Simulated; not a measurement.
The same ligand exchange along the group B, Al, Ga, In.

Computed with an electronic-structure code on PBE0-D4/def2-TZVP structures; ΔE is electronic, products minus reactants. CCSD(T)/CBS is the MP2 limit (def2-TZVPP, def2-QZVPP) plus CCSD(T) − MP2 in def2-TZVPP, frozen cores. This one scheme is used for every species. Functionals use def2-TZVPP. Elements past krypton have def2 core potentials. For Ga, In outer-core shells are correlated without core-valence functions, which leaves a few kJ/mol of doubt a bond. Scalar relativity is left out up to krypton. Each species was taken in one conformer, which may not be the lowest.

| reaction | CCSD(T)/CBS(def2) (kJ/mol) |
| --- | --- |
| `NB(N)S` + CH₃OH → `COB(N)N` + H₂S | -52 |
| `[NH2][Al]([NH2])[SH]` + CH₃OH → `C[O][Al]([NH2])[NH2]` + H₂S | ? |
| `[NH2][Ga]([NH2])[SH]` + CH₃OH → `C[O][Ga]([NH2])[NH2]` + H₂S | 38 |
| `[NH2][In]([NH2])[SH]` + CH₃OH → `C[O][In]([NH2])[NH2]` + H₂S | 68 |

Task: Fill in the missing values. (Best estimate.)

Result: Computed: `[NH2][Al]([NH2])[SH]` + CH₃OH → `C[O][Al]([NH2])[NH2]` + H₂S: -15.7 kJ/mol.

Largest T1 diagnostic: 0.015, for `C[O][In]([NH2])[NH2]`.

Wall times of runs on species here (3 to 12 atoms): PBE0-D4/def2-TZVPP single point (10 runs), 0.25 to 12 s each; PBE0-D4/def2-TZVP vibrational analysis (10 runs), 2.9 s to 8.5 min each. They ran on 2 to 4 threads of various Arm Neoverse and Intel Xeon processors (where recorded). Some hosts were shared with other jobs. The program was a development build.
